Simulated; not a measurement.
Lv109+, configuration [He] 2s2 2p3 (not the ground configuration). Method: scalar-relativistic Kohn-Sham, PBEsol, spin-polarised, spherical densities, point nucleus; open shells are filled with parallel spins first (spin-orbit coupling, left out, can overturn this in heavy ions); computed with a radial shooting solver on a logarithmic mesh with Libxc functionals.

Unscreened Slater integrals over Kohn-Sham orbitals (eV). They are taken over the spin-up orbitals.

F0(2p,2p): 645.26
F2(2p,2p): 299.90
F0(2p,2s): 650.22
G1(2p,2s): 389.05
F0(2p,1s): 895.46
G1(2p,1s): 152.61
F0(2s,2s): 666.08
F0(2s,1s): 980.48
G0(2s,1s): 124.00
F0(1s,1s): 3008.4

Derived for the open shells (J is the average intra-shell exchange parameter used in DFT+U). 2p: J = F2/5 = 59.98 eV.

Cost: the run behind this took 0.09 s (wall time) on one thread (processor not recorded).
